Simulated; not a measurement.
Program: an electronic-structure code.

The input (input.yaml):

```yaml
crystal:
  periodic: [false, false, false]
  atoms:
    - { symbol: B, position_ang: [-0.103286, -0.144905, -0.1352] }
    - { symbol: H, position_ang: [-0.081965, -0.389983, 1.056504] }
    - { symbol: F, position_ang: [1.047096, 0.141102, -0.749201] }
    - { symbol: "N", position_ang: [-1.293008, -0.224199, -0.849256] }
    - { symbol: H, position_ang: [-2.183927, -0.418361, -0.412215] }
    - { symbol: H, position_ang: [-1.347112, -0.016596, -1.840269] }
    - { symbol: F, position_ang: [-0.134402, 2.169129, 1.382363] }
    - { symbol: H, position_ang: [-0.022095, 1.267713, 1.582673] }
basis:
  gaussian: { orbitals: def2-SVP }
hamiltonian:
  xc: r2scan
  dispersion: d4
neb:
  order_check: false
  images: 9
  f_tol: 0.03
  max_iterations: 8
  final_atoms:
    - { symbol: B, position_ang: [-0.09636186, 0.56872717, -0.63144549] }
    - { symbol: H, position_ang: [-0.1025723, -0.05509794, 2.67884029] }
    - { symbol: F, position_ang: [1.06206617, -0.04115121, -0.8832519] }
    - { symbol: "N", position_ang: [-1.31089571, 0.01315678, -1.03659375] }
    - { symbol: H, position_ang: [-1.36697327, -0.86995666, -1.52621986] }
    - { symbol: H, position_ang: [-2.20051529, 0.45614883, -0.84686851] }
    - { symbol: F, position_ang: [-0.05524859, 1.73484499, 0.01859598] }
  initial_path: idpp
```

Launched with:

```bash
$ dft run input.yaml --threads 2 --pin off --max-ram 3072MiB --backend cpu --events-out ev --progress --plain --runs-dir out
```

Task: What does the program answer?

Result: The input was rejected before any iteration.

```
Error: invalid value for `neb.final_atoms`: lists 7 atoms but crystal.atoms has 8 — the final endpoint must contain the same atoms in the same order
```

Run time: the r2SCAN-D4/def2-SVP path search behind this (8 atoms in its input) lasted 0.04 s of wall time on 2 threads of Arm Neoverse N1. The host was shared, so the time is rough. The program was a development build.
